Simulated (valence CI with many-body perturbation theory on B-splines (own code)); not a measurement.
## Es83+: what each term of the Hamiltonian does

Calculated by relativistic CI+MBPT: six valence electrons over a frozen Dirac-Fock core [Ne], radial functions for each j: 9 s, 9 p, 8 d, 6 f, 3 g, 1 h, with the one-electron correlation potential Σ1 (screened to all orders), the two-electron term Σ2, the three-electron term Σ3, Breit, model QED; selected single and double excitations, second order for the rest, scaled by the run's own slope (own B-spline code, finite nucleus).

No measured spectrum was set against this ion. As an estimate, large intervals hold to a few tenths of a per cent, small ones and those within an open d or f shell to about a per cent. Among the levels kept, up to 1400 cm⁻¹ of a level comes from second order outside the variational space, and about a tenth of that is noise between levels of different J, which matters for small intervals.

Each rung adds one term. CI alone is the Dirac-Coulomb CI over the frozen core; QED comes last and gives the full result, which names the levels. Energies are above (3s^2 3p1/2^2 3p3/2^2) J=2 on the same rung, in eV.

Levels are named by their leading jj configuration (3d3/2^4 stands for four electrons in 3d with j = 3/2), which in mixed levels can hold well under half, so a name can repeat and another be missing.

| Level | CI alone |
| --- | --- |
| (3s^2 3p1/2^2 3p3/2^2) J=0 | 27.7 |
| (3s^2 3p1/2^2 3p3/2 3d3/2) J=2 | 349.0 |
| (3s^2 3p1/2^2 3p3/2 3d3/2) J=3 | 363.3 |
| (3s^2 3p1/2^2 3p3/2 3d3/2) J=1 | 362.1 |
| (3s^2 3p1/2^2 3p3/2 3d3/2) J=0 | 360.8 |
| (3s^2 3p1/2^2 3p3/2 3d5/2) J=4 | 667.4 |
| (3s^2 3p1/2^2 3p3/2 3d5/2) J=2 | 680.0 |
| (3s^2 3p1/2^2 3p3/2 3d5/2) J=3 | 705.7 |
| (3s^2 3p1/2^2 3d3/2^2) J=2 | 713.0 |
| (3s^2 3p1/2^2 3p3/2 3d5/2) J=1 | 721.2 |
| (3s^2 3p1/2^2 3d3/2^2) J=0 | 748.3 |
| (3s^2 3p1/2^2 3d3/2 3d5/2) J=3 | 1039.8 |
| (3s^2 3p1/2^2 3d3/2 3d5/2) J=2 | 1055.1 |
| (3s^2 3p1/2^2 3d3/2 3d5/2) J=4 | 1063.1 |
| (3s^2 3p1/2^2 3d3/2 3d5/2) J=1 | 1061.7 |
| (3s^2 3p1/2^2 3d5/2^2) J=4 | 1379.0 |

Q: What do these energies become with core correlation, Breit and QED?

A: (3s^2 3p1/2^2 3p3/2^2) J=0 29.1 (+1.40); (3s^2 3p1/2^2 3p3/2 3d3/2) J=2 344.0 (-5.01); (3s^2 3p1/2^2 3p3/2 3d3/2) J=3 356.9 (-6.37); (3s^2 3p1/2^2 3p3/2 3d3/2) J=1 357.4 (-4.73); (3s^2 3p1/2^2 3p3/2 3d3/2) J=0 357.8 (-3.01); (3s^2 3p1/2^2 3p3/2 3d5/2) J=4 655.9 (-11.49); (3s^2 3p1/2^2 3p3/2 3d5/2) J=2 669.3 (-10.63); (3s^2 3p1/2^2 3p3/2 3d5/2) J=3 694.0 (-11.68); (3s^2 3p1/2^2 3d3/2^2) J=2 703.1 (-9.97); (3s^2 3p1/2^2 3p3/2 3d5/2) J=1 711.6 (-9.59); (3s^2 3p1/2^2 3d3/2^2) J=0 741.0 (-7.22); (3s^2 3p1/2^2 3d3/2 3d5/2) J=3 1023.7 (-16.09); (3s^2 3p1/2^2 3d3/2 3d5/2) J=2 1039.4 (-15.67); (3s^2 3p1/2^2 3d3/2 3d5/2) J=4 1044.7 (-18.43); (3s^2 3p1/2^2 3d3/2 3d5/2) J=1 1048.3 (-13.31); (3s^2 3p1/2^2 3d5/2^2) J=4 1356.2 (-22.73).

Q: How does the ionisation energy move along the ladder, and which term matters most?

A: CI alone 11951, + Σ1 11952, + Σ2 11953, + Σ3 11952, + Breit 11938, + QED 11935 eV. The largest step is Breit, -13 eV. NIST lists 11930 ± 190 eV (theoretical).

Run time: the calculation behind this took 12 min of wall time on one thread of Intel Xeon at 2.3 GHz. The host was shared, so the time is rough.
